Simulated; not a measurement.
Ionisation ladder of carbon, from C I to C VI. Each ion is in the ground configuration listed by NIST, and IE = E(next ion) - E(this ion), with E = 0 for the bare nucleus. Method: Dirac Kohn-Sham, PBE, spin-unpolarised, spherical densities, finite nucleus; open shells fill j = l - 1/2 first; Fermi nuclear charge, rms radius 2.4702 fm; computed with a radial shooting solver on a logarithmic mesh with Libxc functionals.

species  configuration  E (hartree)  IE, Delta-SCF (eV)  -e(HOMO) (eV)   HOMO  <r> HOMO (bohr)  IE, NIST (eV)    kind  error (eV)
C I       [He] 2s2 2p2    -37.76524              10.865          5.288  2p1/2             1.80         11.260    exp.      -0.395
C II      [He] 2s2 2p1    -37.36595              24.164         17.010  2p1/2             1.50         24.383    exp.      -0.219
C III         [He] 2s2    -36.47795              48.194         40.378  2s1/2             1.36         47.888    exp.      +0.306
C IV          [He] 2s1    -34.70685              63.884         56.105  2s1/2             1.28         64.494    exp.      -0.609
C V               [He]    -32.35915              399.51         357.73  1s1/2            0.268         392.09  theory        +7.4
C VI               1s1    -17.67741              481.03         441.66  1s1/2            0.254         489.99  theory        -9.0

Reference values: NIST Atomic Spectra Database (exp. = measured, semi-emp. = semi-empirical, theory = theoretical value adopted there). The ionisation energy per charge of the ion left behind rises most, in proportion, at C V ([He]), from 15.971 to 79.902 eV. Against the entries that are not theoretical the mean signed error is -1.2 % and the largest -3.5 %. Spin polarisation and multiplet splitting are left out, so open shells lie too high by an amount that depends on their filling.

Beside tabulated values, note that spin-unpolarised runs miss the spin-polarisation part of the exchange energy of open shells.

Cost: 6 timed runs behind this needed 0.02 to 0.04 s of wall time each (median 0.03 s), on one thread (processor not recorded).
